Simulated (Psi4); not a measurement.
Someone meant to run HF/6-31G* run with Psi4 1.11 on C$_{3}$H$_{7}$O (SMILES [CH2]OCC), doublet, at a GFN2-xTB geometry.

Psi4 was given this input:
```
memory 2 GB

molecule mol {
0 2
O     0.144342   -0.718650    0.067047
C    -0.007353    0.665673   -0.151109
C     1.413592   -1.200723   -0.007712
C    -1.467308    1.034826    0.057513
H     0.635332    1.225003    0.545541
H     0.307875    0.915086   -1.175526
H     2.243028   -0.524085    0.103346
H     1.497669   -2.231607    0.271952
H    -2.092367    0.476691   -0.634090
H    -1.771387    0.790990    1.071910
H    -1.608478    2.098472   -0.111658
}

set {
  basis 6-31g*
  reference uhf
  maxiter 2
}

energy('scf')
print_variables()
```

It wrote (shortened):

```
    Irrep   Nso     Nmo
   -------------------------
     A         74      74
   -------------------------
    Total      74      74
   -------------------------

  ==> Iterations <==

                           Total Energy        Delta E     RMS |[F,P]|

   @DF-UHF iter SAD:  -191.56354720116656   -1.91564e+02   0.00000e+00
   @DF-UHF iter   1:  -192.39682111970288   -8.33274e-01   4.63409e-03 DIIS/ADIIS
   @DF-UHF iter   2:  -192.46446220016324   -6.76411e-02   1.79124e-03 DIIS/ADIIS

PsiException: Could not converge SCF iterations in 2 iterations.

  Failed to converge.

Traceback (most recent call last):
  File "psi4", line 375, in <module>
  File "<string>", line 33, in <module>
  File "site-packages/psi4/driver/driver.py", line 533, in energy
  File "site-packages/psi4/driver/procrouting/proc.py", line 2760, in run_scf
  File "site-packages/psi4/driver/procrouting/proc.py", line 2047, in scf_helper
  File "site-packages/psi4/driver/procrouting/scf_proc/scf_iterator.py", line 93, in scf_compute_energy
  File "site-packages/psi4/driver/procrouting/scf_proc/scf_iterator.py", line 86, in scf_compute_energy
  File "site-packages/psi4/driver/procrouting/scf_proc/scf_iterator.py", line 609, in scf_iterate

psi4.driver.p4util.exceptions.SCFConvergenceError: Could not converge SCF iterations in 2 iterations.

Printing out the relevant lines from the Psithon --> Python processed input file:
    ""","mol")
    core.IO.set_default_namespace("mol")
    core.set_global_option("BASIS", "6-31g*")
    core.set_global_option("REFERENCE", "uhf")
    core.set_global_option("MAXITER", 2)
--> energy('scf')
    print_variables()

!-----------------------------------------------------!
!                                                     !
!  Could not converge SCF iterations in 2 iterations. !
!                                                     !
!-----------------------------------------------------!
```

Problem. Diagnose this run.

Solution. maxiter is too small. The run doesn't converge: `Could not converge SCF iterations in 2 iterations.`. Mend: leave the default.
```diff
   reference uhf
-  maxiter 2
 }
```
The mended run converges to -192.47602 Eh.
